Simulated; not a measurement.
All-electron atom: neutral bohrium in [Rn] 5f13.5 6d5.5 7s2 (fractional occupations, a model configuration).

Calculated with a radial shooting solver on a logarithmic mesh with Libxc functionals: Dirac Kohn-Sham, PBE, spin-unpolarised, spherical densities, finite nucleus; open shells fill j = l - 1/2 first; Fermi nuclear charge, rms radius 5.97 fm (estimated from 0.836 A^(1/3) + 0.57 fm).

Energy parts (hartree):
part                        energy
total                  -41792.2118
kinetic                 56862.8478
electron-nucleus      -113149.3807
Hartree                 15134.8185
exchange-correlation     -640.4973

Orbitals (lengths in bohr, moments of r in powers of bohr; r(max) is where P^2 peaks; r(90%) holds 90 % of the orbital's charge):
orbital,occ.,eigenvalue (hartree),r(max),r(90%),<r^2>
1s1/2,2,-6219.796,0.005945,0.0202,0.0001652
2s1/2,2,-1236.086,0.03779,0.0706,0.002367
2p1/2,2,-1201.534,0.02538,0.0600,0.001554
2p3/2,4,-893.1941,0.03652,0.0767,0.002704
3s1/2,2,-326.6875,0.1081,0.172,0.01551
3p1/2,2,-310.0711,0.09875,0.164,0.01364
3p3/2,4,-236.3119,0.1204,0.195,0.01962
3d3/2,4,-210.2553,0.09142,0.173,0.01443
3d5/2,6,-196.9415,0.09685,0.181,0.01597
4s1/2,2,-90.68439,0.2393,0.357,0.07005
4p1/2,2,-82.69859,0.2338,0.355,0.06836
4p3/2,4,-62.07980,0.2739,0.412,0.09293
4d3/2,4,-49.58958,0.2601,0.411,0.08904
4d5/2,6,-46.10295,0.2707,0.426,0.09622
4f5/2,6,-29.66778,0.2230,0.412,0.08405
4f7/2,8,-28.66267,0.2275,0.419,0.08726
5s1/2,2,-22.28255,0.4804,0.700,0.2768
5p1/2,2,-18.81962,0.4867,0.721,0.2899
5p3/2,4,-13.14861,0.5639,0.839,0.3929
5d3/2,4,-8.09198,0.5880,0.916,0.4555
5d5/2,6,-7.26865,0.6108,0.954,0.4943
5f5/2,6,-1.46660,0.6789,1.25,0.7838
5f7/2,7.5,-1.31432,0.6927,1.29,0.8272
6s1/2,2,-3.59786,0.9760,1.49,1.234
6p1/2,2,-2.44731,1.037,1.63,1.461
6p3/2,4,-1.41470,1.241,2.01,2.191
6d3/2,4,-0.20458,1.587,3.23,5.094
6d5/2,1.5,-0.14196,1.699,3.61,6.281
7s1/2,2,-0.26476,2.431,4.25,9.437

The highest occupied level is 6d5/2 at -3.863 eV. Summed over all electrons, <r^2> = 84.32 bohr^2, which gives a Langevin (diamagnetic) susceptibility term of -66.8 x 10^-6 cm^3/mol.

Run time: the calculation behind this needed 0.23 s (wall time) on one thread (processor not recorded).
